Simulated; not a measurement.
Task: These are the eigenvalues of the occupied orbitals of an atom or ion with whole-number occupations (eV). Method: scalar-relativistic Kohn-Sham, r2SCAN, spin-polarised, spherical densities, finite nucleus; meta-GGA in the generalised Kohn-Sham scheme; Fermi nuclear charge, rms radius of each element as measured or else 0.836 A^(1/3) + 0.57 fm; computed with a radial shooting solver on a logarithmic mesh with Libxc functionals.

1s up: -104276.0
1s down: -104275.9
2s up: -19226.26
2s down: -19226.24
2p up: -16209.46
2p down: -16209.40
3s up: -4808.414
3s down: -4808.371
3p up: -3957.570
3p down: -3957.514
3d up: -3165.076
3d down: -3165.018
4s up: -1213.315
4s down: -1213.211
4p up: -933.8152
4p down: -933.7128
4d up: -633.2530
4d down: -633.1357
4f up: -308.9752
4f down: -308.8433
5s up: -279.8030
5s down: -279.5036
5p up: -196.3720
5p down: -196.1574
5d up: -103.8575
5d down: -103.5050
6s up: -67.8781
6s down: -65.6814
6p up: -47.5096
6p down: -45.0541
7f up: -7.0778

Which element is it, and in what charge state? The configuration may be excited. Open shells, if any, are filled with parallel spins first.

Result: Z = 88, radium, charge +3: Ra3+ in [Hg] 6p4 7f1. The list shows which subshells hold electrons but not how many an open one holds; the 1s level, -3832.1 hartree, gives Z - s = 87.5 by -(Z - s)^2/2, which with screening and relativity narrows Z to a few neighbours, and the depths of the outer levels then fix element, charge and occupations together.

Timing: the calculation behind this needed 0.33 s on one thread (processor not recorded).
